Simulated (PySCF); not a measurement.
Wall times of GIAO shielding runs at PBE0/pcSseg-1 with PySCF 2.14 (density fitting, gas phase, population analyses included), each on 1 thread of an Arm Neoverse V1, shared host:

| SMILES | atoms | basis functions | SCF cycles | wall time (s) |
| --- | --- | --- | --- | --- |
| c1cs[cH+]s1 | 8 | 114 | 12 | 6.7 |
| CC(C)(F)F | 11 | 115 | 12 | 9 |
| Cc1cpc(C(C)C)o1 | 20 | 215 | 15 | 41 |
| Cc1pcoc1C(C)C | 20 | 215 | 14 | 55 |
| Cc1occ(C(C)C)p1 | 20 | 215 | 14 | 42 |
| C=C[C@H]([C+](C)C)C(F)(F)F | 20 | 220 | 14 | 47 |

(1) How does the time grow with the number of basis functions N?

(2) Estimate size and time for `C=C[P@]1(=O)CC=C(C)C1`, `C[C@H](F)CF`, `CNc1c(F)csc1C`, `CC(C)c1csc(C(=O)Cl)c1`.

Results:

(1) A log–log fit gives t ∝ N^2.8 over this range; fixed costs weigh on the small cases, and a shared host adds scatter.

(2) C=C[P@]1(=O)CC=C(C)C1: 215 functions, 49 s measured (the fit gives 45 s); C[C@H](F)CF: 115 functions, 6.9 s measured (the fit gives 7.9 s); CNc1c(F)csc1C: 200 functions, 44 s measured (the fit gives 37 s); CC(C)c1csc(C(=O)Cl)c1: 246 functions, 61 s measured (the fit gives 66 s).
